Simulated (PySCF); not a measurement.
Members of one family of related compounds. The calculation used TDDFT CAM-B3LYP/def2-SVPD, vertical, gas phase, core orbitals frozen in the response, def2 core potentials past Kr in PySCF 2.14.0, density-fitted response routines. Geometries: PBE0-D3(BJ)/def2-SVP; one conformer of each isolated species. Triplets are in the Tamm–Dancoff approximation. Atoms past krypton carry core potentials; spin–orbit coupling is left out.

Question: Rank by computed HOMO–LUMO gap, highest first.
A. `[F][Au]<-[P](F)(F)F` (Au(PF3)F)
B. `F[P](F)(F)->[Au][Br]` (Au(PF3)Br)
C. `[OH][Au]<-[P](F)(F)F` (Au(PF3)(OH))
D. `N#[C][Au]<-[P](F)(F)F` (Au(PF3)(CN))
E. `F[P](F)(F)->[Au][Cl]` (Au(PF3)Cl)
F. `F[P](F)(F)->[Au][I]` (Au(PF3)I)

Answer: A (9.69 eV), D (8.94 eV), E (8.62 eV), C (8.49 eV), B (8.08 eV), F (7.38 eV).

```json
{"SMILES": "[F][Au]<-[P](F)(F)F", "gap (eV)": "9.69", "S1 (eV)": "6.03", "HOMO (eV)": "-10.52", "LUMO (eV)": "-0.83", "α (au)": "52.7", "T1 (eV)": "5.45", "S1 mainly": "H→L/L+1 (≥94%)"}
{"SMILES": "N#[C][Au]<-[P](F)(F)F", "gap (eV)": "8.94", "S1 (eV)": "5.74", "HOMO (eV)": "-10.38", "LUMO (eV)": "-1.44", "α (au)": "69.1", "T1 (eV)": "5.18", "S1 mainly": "H-2→L/L+1 (≥78%)"}
{"SMILES": "F[P](F)(F)->[Au][Cl]", "gap (eV)": "8.62", "S1 (eV)": "5.58", "HOMO (eV)": "-9.57", "LUMO (eV)": "-0.95", "α (au)": "69.9", "T1 (eV)": "5.35", "S1 mainly": "H-1/H→L (≥55%)"}
{"SMILES": "[OH][Au]<-[P](F)(F)F", "gap (eV)": "8.49", "S1 (eV)": "5.18", "HOMO (eV)": "-9.17", "LUMO (eV)": "-0.68", "α (au)": "59.9", "T1 (eV)": "5.00", "S1 mainly": "H→L (94%)"}
{"SMILES": "F[P](F)(F)->[Au][Br]", "gap (eV)": "8.08", "S1 (eV)": "5.20", "HOMO (eV)": "-9.04", "LUMO (eV)": "-0.95", "α (au)": "79.3", "T1 (eV)": "4.99", "S1 mainly": "H-1/H→L/L+1 (≥88%)"}
{"SMILES": "F[P](F)(F)->[Au][I]", "gap (eV)": "7.38", "S1 (eV)": "4.68", "HOMO (eV)": "-8.36", "LUMO (eV)": "-0.98", "α (au)": "95.4", "T1 (eV)": "4.49", "S1 mainly": "H-1/H→L/L+1 (≥96%)"}
```

H and L stand for HOMO and LUMO. A slash joins orbitals within 0.01 eV of each other, whose weights are summed (≥ marks a lower bound).

Run times: 6 timed runs behind this (TDDFT CAM-B3LYP/def2-SVPD; inputs of 6 to 7 atoms) needed 57 s to 2.1 min of wall time each (median 1.8 min), on one thread (processor not recorded).
